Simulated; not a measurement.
**Cost against result**

Saddle point of CH6ClNOSi, closed shell (CH₆ClNOSi ([CH3][O][SiH]([NH2])[Cl]) → CH₃ClOSi ([Cl][SiH]1[CH2][O]1) + NH₃ (still joined by a long Si–N bond); bonds formed: Si1–C4, N2–H5; bonds broken: C4–H5; bonds weakened to dative contacts: Si1–N2), PBE0-D4/def2-TZVP structure:

Si1  (-0.812, 0.398, -0.083)
N2  (0.453, 0.235, 1.264)
O3  (-0.872, -0.947, -0.972)
C4  (0.576, -0.625, -1.224)
H5  (1.036, -0.082, 0.320)
H6  (-0.682, 1.748, -0.655)
Cl7  (-2.574, 0.490, 1.022)
H8  (0.272, -0.473, 1.967)
H9  (0.768, 1.095, 1.697)
H10  (0.697, -0.286, -2.254)
H11  (1.139, -1.552, -1.082)
(Å)

Barriers are electronic and count from the start structure reached by relaxing down the imaginary mode.

Basis: as named in each row; cores frozen in the correlated methods. B3LYP uses VWN-RPA correlation. Extrapolation: Hartree–Fock as exp(−7.88 √X), correlation as X^−2.97.

Times are rough, for one single point on 8 threads of a shared host (Arm Neoverse V1).

The estimate by CCSD(T) at an estimated basis limit (MP2 extrapolated from triple and quadruple zeta, plus CCSD(T) − MP2 in triple zeta) is 70.14 kcal/mol.

| method | basis | time (s) | barrier (kcal/mol) | method less estimate |
| --- | --- | --- | --- | --- |
| HF | STO-3G | under 1 | 103.89 | 33.75 |
| PBE-D4 | STO-3G | under 1 | 57.93 | -12.21 |
| SPW92 | def2-SVP | under 1 | 56.62 | -13.52 |
| B3LYP-D4 | 6-31G | under 1 | 73.61 | 3.47 |
| PBE-D4 | def2-SVP | under 1 | 60.86 | -9.28 |
| PBE0-D4 | def2-SVP | under 1 | 66.67 | -3.47 |
| SPW92 | def2-TZVPP | 1 | 56.75 | -13.39 |
| PBE-D4 | def2-TZVPP | 2 | 60.65 | -9.49 |
| BLYP-D4 | def2-TZVPP | 2 | 66.39 | -3.75 |
| B3LYP-D4 | def2-TZVPP | 2 | 70.32 | 0.18 |
| BHLYP-D4 | def2-TZVPP | 2 | 76.62 | 6.48 |
| CAM-B3LYP-D4 | def2-TZVPP | 2 | 72.03 | 1.89 |
| PBE0-D4 | def2-TZVPP | 2 | 65.88 | -4.26 |
| wB97M-V | def2-SVP | 3 | 68.97 | -1.17 |
| CCSD(T) | def2-SVP | 3 | 73.77 | 3.63 |
| r2SCAN-D4 | def2-TZVPP | 3 | 65.42 | -4.72 |
| r2SCAN0-D4 | def2-TZVPP | 3 | 68.91 | -1.23 |
| RPA on PBE | def2-TZVPP | 3 | 68.96 | -1.18 |
| B2PLYP | def2-TZVPP | 4 | 70.79 | 0.64 |
| PBE-QIDH | def2-TZVPP | 4 | 69.13 | -1.01 |
| wB97X-V | def2-TZVPP | 5 | 70.04 | -0.10 |
| B97M-V | def2-TZVPP | 6 | 68.83 | -1.31 |
| wB97M-V | def2-TZVPP | 6 | 68.57 | -1.57 |
| MP2 | def2-QZVPP | 21 | 68.91 | -1.23 |
| CCSD(T) | def2-TZVPP | 110 | 69.95 | -0.19 |

All methods are single points on the PBE0-D4 structures.

The T1 diagnostic stays at or below 0.012.

Labels in which every atom is bracketed show which atoms are joined, not bond orders.
